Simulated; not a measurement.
The same path of CH$_{3}$FMgS (7 atoms, charge 0, multiplicity 1) was run twice with different band settings. Lost on the way: C1–H6. Made: C1–Mg3, S2–H6.

Method: RKS PBE-D4/def2-SVP.

Relaxed end points:

```xyz
7
Properties=species:S:1:pos:R:3
C -0.522 1.069 -0.199
S 0.438 0.366 1.218
Mg 0.933 -1.764 0.479
F 1.328 -3.405 -0.065
H -1.467 0.520 -0.379
H -0.779 2.109 0.081
H 0.070 1.106 -1.135
```

```xyz
7
Properties=species:S:1:pos:R:3
C -0.306 0.272 -0.361
S 0.095 1.179 1.170
Mg 0.596 -1.603 -0.065
F 1.344 -3.206 0.104
H -1.403 0.179 -0.508
H -0.453 2.409 0.913
H 0.128 0.769 -1.254
```

Common settings: spring 5.0 eV/Å²; optimiser quadratic models (default); start path through a guess of the saddle point; force threshold 0.05 eV/Å; iteration limit 60; end points relaxed.

| run | movable images | climbing image |
| --- | --- | --- |
| 1 | 5 | yes |
| 2 | 8 | no |

(1) What does each run give, and how far can it be trusted?

Answers

(1) Run 1: converged after 17 iterations, highest image 2.468 eV above the first end. A vibrational analysis at the climbing image gives one clearly imaginary mode, 805i cm⁻¹: a first-order saddle point.
Run 2: converged after 19 iterations, highest image 2.347 eV above the first end. No image climbed, so the highest image needn't sit at the top of the path.
The orbitals stay closed-shell, which can raise the energy where a bond breaks towards radicals; this wasn't checked here.

Wall time of the runs: PBE-D4/def2-SVP relaxation (2 runs, 7 atoms), 16 to 34 s each; PBE-D4/def2-SVP vibrational analysis, 30 s; PBE-D4/def2-SVP path search (2 runs, 7 atoms), 97 s to 2.8 min each. They ran on one thread of AMD EPYC 9R45 (Zen 5). Each time covers all that its run computed. The hosts were shared with other jobs. The program was a development build.
